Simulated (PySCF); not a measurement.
# BkH₂, broken-symmetry Ms = 3/2: data card

Level of theory: UPBE0/[Bk Stuttgart RSC 1997 with ECP60, H def2-TZVP], scalar-relativistic core potentials, density fitting, no spin–orbit coupling, PySCF.

The structure is a minimum.

Coordinates in bohr (charge 0 multiplicity 4):
```
Bk    0.0000    0.0000   -0.0334
H     0.8346    0.0000    4.0926
H    -0.8346    0.0000    4.0926
```

```json
{
  "Point group": "C2v",
  "Bond lengths": "Bk–H 2.228 Å (×2), H–H 0.883 Å",
  "Bond angles": "Bk–H–H 78.6° (×2), H–Bk–H 22.9°",
  "Spin squared ⟨S²⟩": "5.722",
  "Rotational symmetry number": "2",
  "Heat capacity Cp at 298.15 K": "37.7 J/(mol K)",
  "Highest occupied level (β)": "-2.82 eV",
  "Enthalpy at 298.15 K above 0 K": "10.26 kJ/mol",
  "Entropy at 298.15 K and 1 bar (electronic part: spin only)": "248.5 J/(mol K)",
  "Principal polarisabilities": "45.5, 82.5, 124.5 bohr³",
  "Dipole moment": "2.62 D",
  "Zero-point energy": "25.0 kJ/mol",
  "Principal quadrupole moments (Buckingham, traceless) about the centre of mass": "-5.36, -0.71, 6.07 D Å",
  "Rotational constants": "42.88, 1.769, 1.699 cm⁻¹",
  "Lowest empty level (α)": "-2.09 eV"
}
```

Harmonic modes (masses in u: Bk 247.070, H 1.008):
```json
{"symmetry": "a1", "ω (cm⁻¹)": "707", "IR (km/mol)": "9.2"}
{"symmetry": "b2", "ω (cm⁻¹)": "1137", "IR (km/mol)": "47.2"}
{"symmetry": "a1", "ω (cm⁻¹)": "2329", "IR (km/mol)": "1769"}
```

In C2v the vibrations span 2a1 + b2. Here b1 is antisymmetric to the molecular plane and b2 lies in it.

Charges (e):
```csv
atom,Mulliken,Löwdin,polar tensor,spin (Mulliken),Mayer order to Bk1
Bk1,0.20,0.06,0.21,3.39,–
"H2,3",-0.10,-0.03,-0.11,-0.19,0.36
```
Other Mayer orders above 0.3: H–H 0.52.

Mulliken populations on Bk1 (electrons outside its core potential): s 5.07, p 12.04, d 10.68, f 9.02.

Outer orbital energies (eV). α occupied: -11.11, -6.90, -6.88, -6.83, -6.83, -6.43, -6.14, -5.68; empty: -2.09, -0.25, 0.02, 0.09. β occupied: -23.30, -23.22, -23.10, -11.74, -4.13, -3.87, -3.61, -2.82; empty: -0.30, -0.18, -0.15, -0.12.

The determinant is spin-contaminated (⟨S²⟩ = 5.72, pure value 3.75). Other isomers or separated fragments may lie lower. Other spin states or occupations of the open shell can lie lower. The pruned grid is coarse for the open f shell: energies are uncertain by about 2 kJ/mol and soft modes are noisy. At this level a octet minimum of C2v symmetry lies 136 kJ/mol below this structure. No spin–orbit coupling is included, which matters more the heavier the element.

The final relaxation and frequency run took of the order of 3 core-minutes on a shared host.
